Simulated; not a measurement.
Reaction (ligand exchange at the Se–C bond): `C=C([SeH])CN` + PH₃ → `P[SeH]` + `C=CCN`

Program: an electronic-structure code. Geometries: PBE0-D4/def2-TZVP. ΔE: electronic, gas phase. CCSD(T)/CBS is the MP2 limit (def2-TZVPP, def2-QZVPP) plus CCSD(T) − MP2 in def2-TZVPP, frozen cores. This one scheme is used for every species. Functionals use def2-TZVPP. B3LYP here is the variant with VWN-RPA as its local correlation; programs differ in this. For Se outer-core shells are correlated without core-valence functions, which leaves a few kJ/mol of doubt a bond. Scalar relativity is left out up to krypton. Each species was taken in one conformer, which may not be the lowest.

(1) Is it downhill or uphill in electronic energy at CCSD(T)/CBS, and by how much? (An estimate is asked.)

(2) What do these levels give: PBE0-D4, ωB97M-V, PBE, B3LYP, HF/def2-TZVPP, MP2/def2-TZVPP, CCSD/def2-TZVPP, CCSD(T)/def2-TZVPP, HF/def2-QZVPP, SCS-MP2/def2-QZVPP, HF/CBS(def2), CCSD/CBS(def2)? (Best estimate.)

Largest T1 diagnostic among the species: 0.013.

## Answers

(1) The program gave: Downhill: ΔE = -38.4 kJ/mol.

(2) Computed: PBE0-D4 -38.5, ωB97M-V -39.2, PBE -39.5, B3LYP -47.0, HF/def2-TZVPP -58.8, MP2/def2-TZVPP -26.7, CCSD/def2-TZVPP -35.9, CCSD(T)/def2-TZVPP -31.5, HF/def2-QZVPP -60.3, SCS-MP2/def2-QZVPP -36.3, HF/CBS(def2) -60.5, CCSD/CBS(def2) -42.8 kJ/mol.

From PBE to PBE0 (25 % exact exchange), in def2-TZVPP and without D4, ΔE moves by −3.6 kJ/mol. The D4 term adds +8.3 kJ/mol with B3LYP and +4.6 kJ/mol with PBE0; it sums over pairs of atoms, weighted by their polarisabilities, and B3LYP, whose exchange is more repulsive, gets the larger term.

Wall times of runs on species here (4 to 12 atoms): PBE0-D4/def2-TZVPP single point (4 runs), 0.65 to 4.7 s each on 2 to 4 threads; wB97M-V/def2-TZVPP single point (4 runs), 2.8 to 18 s each on 2 to 4 threads; MP2/def2-QZVPP single point (3 runs), 8.5 to 46 s each on 2 to 4 threads; PBE0-D4/def2-TZVP vibrational analysis (3 runs), 8.5 to 86 s each on 2 threads. They ran on Arm Neoverse V1 or Intel Xeon Platinum 8259CL (where recorded). Some hosts were shared with other jobs. The program was a development build.
